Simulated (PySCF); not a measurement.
# [WO3(OMe)]-, [CH$_{3}$O$_{4}$W]-: shieldings with and without spin–orbit coupling

Geometry:
```tsv
atom	x (Å)	y (Å)	z (Å)
W1	0.389	0.886	1.112
O2	0.237	0.744	2.846
O3	2.067	1.063	0.653
O4	-0.511	2.265	0.526
O5	-0.322	-0.720	0.286
C6	-0.409	-1.007	-1.064
H7	-0.987	-0.243	-1.624
H8	-0.918	-1.979	-1.215
H9	0.588	-1.078	-1.546
```

Total charge -1.

Method: GIAO shieldings at PBE0/pcSseg-1 (x2c-TZVPall-2c with s functions decontracted on W), gas phase, Gaussian nuclear model, structure from PBE0-D3(BJ)/def2-SVP; PySCF 2.14 with density-fitted X2C routines.

Equivalent atoms are averaged.

Isotropic shieldings, spin-free X2C:
```tsv
atoms	σ (ppm)
W1	1236
O2/O3/O4	-350.7
O5	230.8
C6	123.2
H7/H8/H9	27.48
```

Problem. Give the shieldings of the two-component calculation and the changes.

Solution. 
```tsv
atoms	place against the nearest atom past Zn	spin change	σ, full (ppm)
W1	itself	+3298	4534
O2/O3/O4	bonded	-6.2	-356.9
O5	bonded	-4.6	226.1
C6	2 bonds away	0.0	123.2
H7/H8/H9	3 bonds away	-0.15	27.33
```

Spin change: spin–orbit X2C less spin-free X2C; at a heavy nucleus it also holds the spin-dependent field terms, which shield all compounds of the element alike (a few ppm at F already). Among H and C the largest spin change is at H7/H8/H9 (3 bonds away): deshielded by 0.15 ppm, so its chemical shift rises against a spin-free estimate.

Problem. How much does spin–orbit coupling lower the total energy, and what happens to the HOMO–LUMO gap?

Solution. With screened-nuclear spin–orbit coupling the energy falls by 323.3 eV, nearly all of it in the cores of the heavy atoms; the gap goes from 7.16 to 7.11 eV.

Time and hardware: of two timed runs behind this (inputs of 9 atoms), the shorter needed 83 s of wall time and the longer 6.5 min, on one thread of Arm Neoverse V1. The hosts were shared with other jobs.
